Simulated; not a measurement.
Two members of one family (Series LaX3), computed with an electronic-structure code in the gas phase; def2 core potentials for La, no spin–orbit coupling. The two geometries come from different levels. Names give formal oxidation states. A dash marks a value that wasn't run or was left out as unsound. The structures are stationary points that may keep the symmetry of their start. Remarks come from the PBE and PBE0 runs and from stability tests at other levels; not every state was tested. HOMO above LUMO (over both spins in singlets and doublets, within one spin in higher multiplets; at PBE or PBE0), or a gap under 0.15 eV within one spin, warns that the state may not be the lowest or that an electron is smeared out.

First: La(NH2)3 (singlet, charge 0, r2SCAN-D4/def2-SVP geometry).

```xyz
10

La   -0.366   -0.061    0.209
N     1.098   -0.137    2.003
H     1.449    0.652    2.553
H     1.603   -0.953    2.360
N    -0.427   -1.898   -1.201
H    -0.795   -1.937   -2.155
H    -0.014   -2.821   -1.040
N    -0.799    2.013   -0.728
H    -0.561    2.933   -0.346
H    -1.188    2.208   -1.654
```

```
            level  HOMO (eV)  LUMO (eV)  gap (eV)  vertical IE (eV)  vertical triplet (eV)
  PBE-D4/def2-SVP      -4.49      -1.73      2.76                 –                      –
 PBE-D4/def2-TZVP      -4.73      -1.81      2.92              7.27                   2.94
BLYP-D4/def2-TZVP      -4.61      -1.82      2.80                 –                      –
PBE0-D4/def2-TZVP      -6.00      -1.18      4.81              7.69                   3.46
ωB97M-V/def2-TZVP      -8.33      -0.18      8.15                 –                      –
```

Metal–donor distances: 3 × N 2.32 Å.

Second: LaMe3 (singlet, charge 0, PBE0-D4/def2-SVP geometry).

Cartesian coordinates in Å:
```
La -0.972 -0.097 -0.320
C 0.217 1.831 -1.358
H 0.495 2.590 -0.602
H -0.379 2.356 -2.133
H 1.156 1.505 -1.848
C 0.432 -2.092 -0.823
H -0.137 -2.943 -1.248
H 0.928 -2.468 0.094
H 1.235 -1.851 -1.547
C -0.776 0.249 2.139
H -0.265 -0.604 2.626
H -1.753 0.370 2.650
H -0.182 1.155 2.370
```

**Question.** What does the change do? Estimate second minus first.

**Answer.** 
| level | Δ HOMO (eV) | Δ LUMO (eV) | Δ gap (eV) | Δ vertical IE (eV) | Δ vertical triplet (eV) |
| --- | --- | --- | --- | --- | --- |
| PBE-D4/def2-SVP | -0.35 | -0.38 | -0.03 | – | – |
| PBE-D4/def2-TZVP | -0.26 | -0.44 | -0.18 | 0.27 | -0.19 |
| BLYP-D4/def2-TZVP | -0.24 | -0.46 | -0.22 | – | – |
| PBE0-D4/def2-TZVP | -0.11 | -0.44 | -0.33 | 0.12 | -0.38 |
| ωB97M-V/def2-TZVP | 0.03 | -0.58 | -0.60 | – | – |

Metal–donor distances: 3 × C 2.49 Å. Remarks: gap within one spin near zero at PBE or PBE0 (+1 doublet), gap within one spin near zero at PBE or PBE0 (triplet).

Wall-clock times: PBE-D4/def2-SVP single point (2 runs, 10 to 13 atoms), 1 to 1.1 s each; BLYP-D4/def2-TZVP single point (2 runs, 10 to 13 atoms), 1.6 to 2.2 s each; PBE-D4/def2-TZVP single point (6 runs, 10 to 13 atoms), 1.6 to 3.7 s each; PBE0-D4/def2-TZVP single point (6 runs, 10 to 13 atoms), 1.8 to 6.5 s each; wB97M-V/def2-TZVP single point (2 runs, 10 to 13 atoms), 8 to 9 s each; PBE0-D4/def2-SVP relaxation (13 atoms), 29 s; r2SCAN-D4/def2-SVP relaxation (10 atoms), 47 s. They ran on 4 threads of Arm Neoverse V1 or Arm Neoverse V2. Launch command: `dft run in.yaml --threads 4 --pin off --events-out ev --progress --plain --max-ram 3916MiB`. Each time covers all that its run computed. The hosts were shared, so the times are rough. The program was a development build.
